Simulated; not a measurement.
C10H24HfN4⁺, that is cis-HfMe2(amdMe)2 with one electron fewer. The state is a doublet with charge 1. Geometry PBE-D4/def2-SVP, that of the neutral singlet; atoms count from 1.

```tsv
atom	x (Å)	y (Å)	z (Å)
Hf1	-0.200	0.542	-0.438
C2	-1.194	0.409	-2.473
H3	-1.815	-0.507	-2.610
H4	-0.472	0.432	-3.322
H5	-1.881	1.276	-2.620
C6	0.479	2.678	-0.584
H7	-0.356	3.330	-0.930
H8	1.321	2.819	-1.299
H9	0.822	3.077	0.398
N10	0.940	-1.262	-1.170
C11	0.846	-2.248	-2.216
C12	2.123	-0.839	-0.686
C13	3.440	-1.400	-1.164
N14	1.984	0.147	0.201
C15	3.091	0.863	0.781
H16	1.361	-1.947	-3.160
H17	-0.218	-2.415	-2.470
H18	1.271	-3.233	-1.912
H19	3.603	-1.132	-2.229
H20	3.432	-2.508	-1.112
H21	4.296	-1.022	-0.576
H22	2.713	1.549	1.565
H23	3.648	1.492	0.046
H24	3.832	0.190	1.271
N25	-2.252	0.757	0.452
C26	-3.574	1.235	0.132
C27	-1.974	0.065	1.571
C28	-3.007	-0.228	2.628
N29	-0.699	-0.329	1.607
C30	-0.101	-1.093	2.670
H31	-4.333	0.418	0.078
H32	-3.556	1.727	-0.860
H33	-3.952	1.986	0.866
H34	-3.798	-0.888	2.212
H35	-3.510	0.707	2.948
H36	-2.569	-0.722	3.514
H37	0.981	-1.202	2.458
H38	-0.527	-2.120	2.766
H39	-0.193	-0.602	3.667
```

In the def2 sets Hf takes a core potential; there is no spin–orbit coupling. Single mean-field runs in def2-TZVP are fitted with def2-universal-jkfit.

Question: Estimate the Mulliken populations of the heavy atoms from the PBE0/def2-TZVP orbitals of the program.

Answer: 
```
atom  charge (e)  spin (α − β)  d electrons
 Hf1        1.14         -0.05         1.79
  C2       -0.71          0.17            –
  C6       -0.70          0.08            –
 N10       -0.26          0.26            –
 C11       -0.33         -0.01            –
 C12        0.29         -0.09            –
 C13       -0.39          0.01            –
 N14       -0.28          0.27            –
 C15       -0.36         -0.02            –
 N25       -0.32          0.17            –
 C26       -0.33         -0.01            –
 C27        0.31         -0.06            –
 C28       -0.41          0.00            –
 N29       -0.30          0.17            –
 C30       -0.36         -0.01            –
```
Mulliken values and Mayer orders depend strongly on the basis.

Question: Where does the spin sit?

Answer: Summed by element: Hf -0.05, C 0.05, H 0.12, N 0.87, of 1 unpaired in all. Largest on single atoms: N14 0.27, N10 0.26, N29 0.17.

Question: And the Mayer bond orders between bonded heavy atoms (over 0.3)?

Answer: Hf1–C2 0.81 (2.27 Å); Hf1–C6 0.94 (2.25 Å); Hf1–N10 0.60 (2.26 Å); Hf1–N14 0.54 (2.31 Å); Hf1–N25 0.64 (2.25 Å); Hf1–N29 0.60 (2.28 Å); N10–C11 0.95 (1.44 Å); N10–C12 1.28 (1.35 Å); C12–C13 1.01 (1.51 Å); C12–N14 1.32 (1.33 Å); N14–C15 0.94 (1.44 Å); N25–C26 0.95 (1.44 Å); N25–C27 1.30 (1.34 Å); C27–C28 0.99 (1.51 Å); C27–N29 1.32 (1.34 Å); N29–C30 0.94 (1.44 Å).
